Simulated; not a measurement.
The numbers below are computed, except where a source is named.
Species: Tc11+. Configuration: [Ar] 3d9.75 4s2 4p2.25 (fractional occupations, a model configuration). Code: a radial shooting solver on a logarithmic mesh with Libxc functionals. Model: non-relativistic Kohn-Sham, PBE, spin-polarised, spherical densities, point nucleus; open shells are filled with parallel spins first (spin-orbit coupling, left out, can overturn this in heavy ions); relativity is left out, which matters for an element this heavy.

Normalised radial functions P(r) = r R(r), r in bohr:

```
   r/bohr * 3p down, o 4p down (the largest magnitude, 1.7, reaches the edge; | marks zero, & curves that meet)
 0.004107                             &
 0.005305                             &
 0.006798                             o*
 0.008711                             o*
  0.01125                             |&
  0.01442                             |o*
  0.01863                             | o*
  0.02387                             | o  *
  0.03083                             |  o   *
  0.03951                             |   o    *
  0.05063                             |     o     *
  0.06541                             |      o      *
  0.08382                             |      o       *
   0.1083                             |    o       *
   0.1387                             | o   *
   0.1792                         *o  |
   0.2297              *      o       |
   0.2943     *             o         |
   0.3802  *                  o       |
   0.4872      *                     o|
   0.6293              *              |        o
   0.8064                      *      |                o
    1.042                           * |                 o
    1.335                             *            o
    1.711                             *     o
     2.21                             * o
    2.832                             &
```

3p down: eigenvalue -623.60 eV, 1 radial node at r = 0.165 bohr, <r> = 0.417 bohr, 90 % of the charge inside 0.628 bohr. 4p down (empty): eigenvalue -223.48 eV, 2 radial nodes at r = 0.158, 0.500 bohr, <r> = 1.01 bohr, 90 % of the charge inside 1.46 bohr.

The run behind this took 0.16 s of wall time on one thread (processor not recorded).
